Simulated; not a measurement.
Input (B3LYP-D3(BJ)/def2-TZVP):

Input:
```yaml
crystal:
  periodic: [false, false, false]
  atoms:
    - {symbol: C, position_ang: [2.32400717, -0.03088864, 0.08514087]}
    - {symbol: C, position_ang: [0.98544269, -0.14212518, 0.08992425]}
    - {symbol: C, position_ang: [0.05345849, 0.85494401, -0.35295564]}
    - {symbol: C, position_ang: [-1.31177463, 0.87918846, -0.40457261]}
    - {symbol: C, position_ang: [-2.06024797, -0.35876058, 0.08544416]}
    - {symbol: H, position_ang: [2.98140850, -0.82092015, 0.43362373]}
    - {symbol: H, position_ang: [2.81813540, 0.86345557, -0.27155617]}
    - {symbol: H, position_ang: [0.57431408, -1.07810514, 0.46584407]}
    - {symbol: H, position_ang: [0.55580854, 1.76542104, -0.71493187]}
    - {symbol: H, position_ang: [-2.73698325, -0.05872084, 0.89703228]}
    - {symbol: H, position_ang: [-2.69802241, -0.72663863, -0.72986111]}
    - {symbol: H, position_ang: [-1.48110407, -1.22652996, 0.45548013]}
basis:
  gaussian:
    orbitals: def2-TZVP
hamiltonian:
  xc: b3lyp
  dispersion: d3bj
total_charge: -1
relax: {f_tol: 0.002, max_steps: 150}
```

End of the output:

```
these checks for a lower state are left out or cut short: starts, cluster_reference, orbital_swaps, neighbouring_geometries, increment
integrals: 0.10 GiB planned
1208 factors; their error is unknown
mean field: 0.98 GiB planned
mean field -5298.90418866 eV, -194.7311372071 hartree, gradient 1.7e-5 eV, S^2 0.000000; 0 other end points of the search recorded, 0 dependent functions left out
the calculation of the forces begins
reference -5298.90446584 eV, -194.7311473930 hartree; 19, 19 occupied and 178, 178 virtual orbitals, 1208 factors
relax step   5: F+E_penalty+E_count = -5299.29856190 eV  Δ(F+E_penalty+E_count) = -7.613e-5 eV  max|allowed force component| = 1.012e-2 eV/Å  Δτ_max = 0.0038 Å  (34 SCF iters, accepted)
these checks for a lower state are left out or cut short: starts, cluster_reference, orbital_swaps, neighbouring_geometries, increment
integrals: 0.10 GiB planned
1208 factors; their error is unknown
mean field: 0.98 GiB planned
mean field -5298.90427646 eV, -194.7311404334 hartree, gradient 1.7e-5 eV, S^2 0.000000; 0 other end points of the search recorded, 0 dependent functions left out
the calculation of the forces begins
reference -5298.90455368 eV, -194.7311506211 hartree; 19, 19 occupied and 178, 178 virtual orbitals, 1208 factors
relax step   6: F+E_penalty+E_count = -5299.29857472 eV  Δ(F+E_penalty+E_count) = -1.282e-5 eV  max|allowed force component| = 4.497e-3 eV/Å  Δτ_max = 0.0015 Å  (33 SCF iters, accepted)
these checks for a lower state are left out or cut short: starts, cluster_reference, orbital_swaps, neighbouring_geometries, increment
integrals: 0.10 GiB planned
1208 factors; their error is unknown
mean field: 0.98 GiB planned
mean field -5298.90425025 eV, -194.7311394706 hartree, gradient 1.7e-5 eV, S^2 0.000000; 0 other end points of the search recorded, 0 dependent functions left out
the calculation of the forces begins
reference -5298.90452746 eV, -194.7311496576 hartree; 19, 19 occupied and 178, 178 virtual orbitals, 1208 factors
relax step   7: F+E_penalty+E_count = -5299.29857671 eV  Δ(F+E_penalty+E_count) = -1.991e-6 eV  max|allowed force component| = 1.641e-3 eV/Å  Δτ_max = 0.0005 Å  (33 SCF iters, accepted)
integrals: 0.10 GiB planned
1208 factors; their error is unknown
mean field: 0.98 GiB planned
mean field evaluation 64: about -5298.9232 eV, gradient 5.6e-1 eV
mean field -5298.90425025 eV, -194.7311394706 hartree, gradient 1.7e-5 eV, S^2 0.000000; 1 other end points of the search recorded, 0 dependent functions left out
the calculation of the forces begins
reference -5298.90452746 eV, -194.7311496576 hartree; 19, 19 occupied and 178, 178 virtual orbitals, 1208 factors
Total energy: -5299.29885391 eV, -194.7456408876 hartree
Atom 0 at     2.317260    -0.046349     0.090700 Å, force    -0.000612     0.000882    -0.000402 eV/Å
Atom 1 at     0.970182    -0.120441     0.079600 Å, force    -0.000071    -0.000258     0.000516 eV/Å
Atom 2 at     0.043709     0.898090    -0.370608 Å, force     0.000855    -0.000690    -0.000139 eV/Å
Atom 3 at    -1.320814     0.881068    -0.405123 Å, force    -0.000512    -0.000231     0.000323 eV/Å
Atom 4 at    -2.031559    -0.362803     0.088579 Å, force     0.000179     0.001641    -0.000548 eV/Å
Atom 5 at     2.936910    -0.862219     0.447639 Å, force     0.000182    -0.000165     0.000034 eV/Å
Atom 6 at     2.833613     0.843126    -0.261405 Å, force     0.000456    -0.000308     0.000019 eV/Å
Atom 7 at     0.532043    -1.045498     0.449037 Å, force    -0.000300     0.000098    -0.000189 eV/Å
Atom 8 at     0.556799     1.801530    -0.729105 Å, force    -0.000362     0.000222     0.000016 eV/Å
Atom 9 at    -2.721516    -0.088450     0.897902 Å, force    -0.000153    -0.000224    -0.000000 eV/Å
Atom 10 at    -2.677733    -0.752063    -0.709658 Å, force     0.000108    -0.000223    -0.000037 eV/Å
Atom 11 at    -1.434452    -1.225670     0.461054 Å, force     0.000230    -0.000744     0.000407 eV/Å
Dipole moment:     0.493467    -0.594150     0.261379 e Å
```
